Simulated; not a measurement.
Reactions of C₂H₇BN₂Si (`N=C=CNB[SiH3]`).

Isolated molecules relaxed with PBE0-D4/def2-TZVP; ΔE leaves out vibrations. CCSD(T)/CBS is the MP2 limit (def2-TZVPP, def2-QZVPP) plus CCSD(T) − MP2 in def2-TZVPP, frozen cores. This one scheme is used for every species. Functionals use def2-TZVPP. One conformer a species, not always the lowest.

```
                                                     reaction  B2PLYP (eV)  ωB97M-V (eV)  MP2/CBS(def2) (eV)  CCSD(T)/CBS(def2) (eV)
            `N=C=CNB[SiH3]` + `OCO` → `OCOB[SiH3]` + `N=C=CN`         0.29          0.23                0.30                    0.27
              `N=C=CNB[SiH3]` + `BO` → `BOB[SiH3]` + `N=C=CN`         0.60          0.60                0.63                    0.60
    `N=C=CNB[SiH3]` + `O[SiH3]` → `[SiH3]BO[SiH3]` + `N=C=CN`         0.26          0.25                0.31                    0.27
`N=C=CNB[SiH3]` + `FC[SiH3]` → `FC([SiH3])B[SiH3]` + `N=C=CN`         1.51          1.36                1.43                    1.42
```

Largest T1 diagnostic: 0.016, for `N=C=CNB[SiH3]`.

Wall-clock times of runs on species here: PBE0-D4/def2-TZVP vibrational analysis (7 runs), 13 s to 3.1 min each. They ran on 2 to 4 threads of Arm Neoverse V1 or Arm Neoverse V2 (where recorded). Some shared hosts; development build.
